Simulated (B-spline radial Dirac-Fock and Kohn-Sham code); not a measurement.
Scattering functions of Hs³⁺

System: the Hs³⁺ ion, configuration [Rn] 5f14 6d4 7s1 (predicted ground configuration).

The computed values come from an atomic code on a B-spline grid: relativistic Hartree-Fock (Dirac-Fock) wave functions, averaged over the configuration. f₀ is the Fourier transform of the spherical electron density, S the Waller-Hartree incoherent function, and s = sin θ/λ.

| s (Å⁻¹) | f₀ | S |
| --- | --- | --- |
| 0 | 105.000 | 0.000 |
| 0.05 | 104.000 | 1.094 |
| 0.1 | 101.220 | 3.788 |
| 0.15 | 97.192 | 7.033 |
| 0.2 | 92.510 | 10.250 |
| 0.25 | 87.634 | 13.311 |
| 0.3 | 82.843 | 16.200 |
| 0.35 | 78.276 | 18.916 |
| 0.4 | 73.992 | 21.485 |
| 0.45 | 70.012 | 23.938 |
| 0.5 | 66.339 | 26.286 |
| 0.6 | 59.871 | 30.656 |
| 0.7 | 54.449 | 34.626 |
| 0.8 | 49.899 | 38.298 |
| 0.9 | 46.055 | 41.724 |
| 1 | 42.775 | 44.907 |
| 1.1 | 39.940 | 47.868 |
| 1.2 | 37.450 | 50.641 |
| 1.4 | 33.197 | 55.697 |
| 1.6 | 29.566 | 60.044 |
| 1.8 | 26.342 | 63.633 |
| 2 | 23.476 | 66.596 |
| 2.5 | 17.997 | 72.493 |
| 3 | 14.765 | 77.411 |
| 3.5 | 12.872 | 81.621 |
| 4 | 11.453 | 85.049 |
| 5 | 8.889 | 89.877 |
| 6 | 6.880 | 93.087 |

f₀ starts at the number of electrons, 105, and has fallen to half at s ≈ 0.74 Å⁻¹. The sum of ⟨r²⟩ over the electrons is 55.32 bohr².
